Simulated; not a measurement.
Program: an electronic-structure code. Geometries: PBE0-D4/def2-TZVP. ΔE: electronic, gas phase. CCSD(T)/CBS is the MP2 limit (def2-TZVPP, def2-QZVPP) plus CCSD(T) − MP2 in def2-TZVPP, frozen cores. Functionals use def2-TZVPP. B3LYP here is the variant with VWN-RPA as its local correlation; programs differ in this. HSE06 is defined as in plane-wave codes. One conformer a species, not always the lowest.

Consider the substitution at a C–N bond: `C[N]([AlH2])[AlH2]` + `CN[SiH]([SiH3])Cl` → `CN(C)[SiH]([SiH3])Cl` + `[AlH2][NH][AlH2]`.

```csv
level,ΔE (kcal/mol),difference from CCSD(T)/CBS
LDA (SPW92),-7.2,0.4
revPBE-D4,-7.1,0.5
BLYP-D4,-7.0,0.6
r2SCAN-D4,-7.5,0.1
B97M-V,-7.8,-0.2
PBE0-D4,-7.2,0.4
B3LYP-D4,-7.3,0.3
r2SCAN0-D4,-7.6,0.0
HSE06-D4,-7.1,0.5
BHLYP-D4,-7.6,0.0
ωB97X-V,-7.5,0.1
ωB97M-V,-7.5,0.1
B2PLYP,-7.4,0.2
PBE-QIDH,-7.6,0.0
PBE,-6.5,1.1
revPBE,-6.2,1.4
BLYP,-6.5,1.1
r2SCAN,-7.3,0.3
PBE0,-6.9,0.7
B3LYP,-6.8,0.8
r2SCANh,-7.4,0.2
r2SCAN0,-7.5,0.1
HSE06,-6.8,0.8
BHLYP,-7.3,0.3
CAM-B3LYP,-7.3,0.3
LC-ωPBE,-7.0,0.6
HF/def2-SVP,-7.5,0.1
MP2/def2-SVP,-8.3,-0.7
CCSD(T)/def2-SVP,-7.8,-0.2
HF/def2-TZVPP,-7.6,0.0
MP2/def2-TZVPP,-8.3,-0.7
SCS-MP2/def2-TZVPP,-7.9,-0.3
CCSD/def2-TZVPP,-7.8,-0.2
CCSD(T)/def2-TZVPP,-7.8,-0.2
HF/def2-QZVPP,-7.6,0.0
MP2/def2-QZVPP,-8.2,-0.6
SCS-MP2/def2-QZVPP,-7.8,-0.2
HF/CBS(def2),-7.6,0.0
MP2/CBS(def2),-8.1,-0.5
CCSD/CBS(def2),-7.6,0.0
CCSD(T)/CBS,-7.6,0
```

Largest T1 diagnostic among the species: 0.012.

Leaving LDA and LC-ωPBE aside and taking each functional with its dispersion term where it has one, the values, not all of them listed here, spread over 1.0 kcal/mol, from B97M-V to PBE-D4. LDA lies −0.7 kcal/mol from PBE without D4. From BLYP to BHLYP (50 % exact exchange), in def2-TZVPP and without D4, ΔE moves by −0.9 kcal/mol.

CCSD(T)/CBS has its own doubt, a few kJ/mol and more with outer-core shells, so smaller differences from it don't rank the levels.

Wall times of runs on species here (8 to 16 atoms): PBE-D4/def2-TZVPP single point (4 runs), 1.9 to 5.5 s each; PBE0-D4/def2-TZVPP single point (4 runs), 2.2 to 10 s each; BHLYP-D4/def2-TZVPP single point (4 runs), 2 to 9.5 s each; r2SCAN0-D4/def2-TZVPP single point (4 runs), 3.2 to 13 s each; MP2/def2-QZVPP single point (4 runs), 10 to 73 s each; CCSD(T)/def2-TZVPP single point (4 runs), 14 s to 15 min each. They ran on 2 to 8 threads of various Arm Neoverse and Intel Xeon processors (where recorded). Some hosts were shared, so the times are rough. The program was a development build.
